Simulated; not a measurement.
Reaction (formal exchange of groups at a B–Si bond): `B[Si](O)(F)Cl` + `CNN` → `BN` + `CN[Si](O)(F)Cl`

Computed with an electronic-structure code on PBE0-D4/def2-TZVP structures; ΔE is electronic, products minus reactants. CBS: MP2 limit from def2 TZ/QZ plus the TZ coupled-cluster correction, frozen cores. This one scheme is used for every species. Functionals use def2-TZVPP. Each species was taken in one conformer, which may not be the lowest.

```
             level  ΔE (kJ/mol)
               PBE       -381.3
CCSD(T)/def2-TZVPP       -403.2
```

Problem. What does CCSD(T)/CBS give? (Best estimate.)

Solution. Computed: -404.1 kJ/mol. The listed levels differ from it by 22.8, 0.9 kJ/mol.

Largest T1 diagnostic among the species: 0.012.

The D4 term adds −5.2 kJ/mol with B3LYP and −3.0 kJ/mol with PBE0; it sums over pairs of atoms, weighted by their polarisabilities, and B3LYP, whose exchange is more repulsive, gets the larger term. In def2-TZVPP, CCSD(T) changes the Hartree–Fock value by −3.6 kJ/mol (the triples alone add −0.7 kJ/mol) and MP2 changes it by −18.8 kJ/mol. From PBE to PBE0 (25 % exact exchange), in def2-TZVPP and without D4, ΔE moves by −8.8 kJ/mol.

B3LYP here is the variant with VWN-RPA as its local correlation; programs differ in this.

CCSD(T)/CBS has its own doubt, a few kJ/mol and more with outer-core shells, so smaller differences from it don't rank the levels.

Wall-clock times of runs on species here (6 to 11 atoms): PBE0-D4/def2-TZVPP single point (4 runs), 0.65 to 4.5 s each; CCSD(T)/def2-TZVPP single point (4 runs), 2.1 s to 4.9 min each. They ran on 2 to 4 threads of Arm Neoverse V2 (where recorded). Some hosts were shared, and the program was a development build.
